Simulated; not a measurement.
All-electron atom: the berkelium ion Bk11+ in [Hg] 5f4 6p2. Calculated with a radial shooting solver on a logarithmic mesh with Libxc functionals: Dirac Kohn-Sham, PBE, spin-unpolarised, spherical densities, finite nucleus; open shells fill j = l - 1/2 first; Fermi nuclear charge, rms radius 5.82 fm (estimated from 0.836 A^(1/3) + 0.57 fm).

Radial electron density D(r) = 4 pi r^2 rho(r):

```
   r/bohr * D(r) (the largest magnitude, 190, reaches the edge; | marks zero)
 0.001227 |          *
 0.001406 |            *
 0.001624 |               *
 0.001875 |                 *
 0.002165 |                    *
 0.002501 |                       *
 0.002888 |                           *
 0.003336 |                              *
 0.003852 |                                  *
 0.004449 |                                     *
 0.005138 |                                        *
 0.005934 |                                          *
 0.006853 |                                           *
 0.007851 |                                            *
 0.009067 |                                            *
  0.01047 |                                          *
  0.01209 |                                         *
  0.01397 |                                       *
  0.01613 |                                      *
  0.01863 |                                       *
  0.02151 |                                         *
  0.02484 |                                            *
  0.02869 |                                                 *
  0.03314 |                                                    *
  0.03827 |                                                      *
   0.0442 |                                                     *
  0.05063 |                                                  *
  0.05848 |                                              *
  0.06753 |                                            *
  0.07799 |                                             *
  0.09007 |                                                 *
    0.104 |                                                     *
   0.1201 |                                                    *
   0.1387 |                                              *
   0.1602 |                                      *
   0.1851 |                                  *
   0.2137 |                                   *
   0.2468 |                                      *
    0.285 |                                      *
   0.3266 |                                 *
   0.3771 |                        *
   0.4356 |                 *
    0.503 |             *
   0.5809 |            *
   0.6709 |           *
   0.7748 |         *
   0.8948 |       *
    1.033 |    *
    1.193 |   *
    1.378 | *
    1.592 |*
    1.824 *
    2.106 *
    2.432 *
    2.809 *
    3.244 *
```

D(r) has 4 maxima, at r = 0.00798, 0.0389, 0.109, 0.267 bohr, and minima at 0.0168, 0.0686, 0.193 bohr, inside which lie 2.11, 10.85, 30.25 electrons.

Time and hardware: the calculation behind this took 0.3 s of wall time on one thread (processor not recorded).
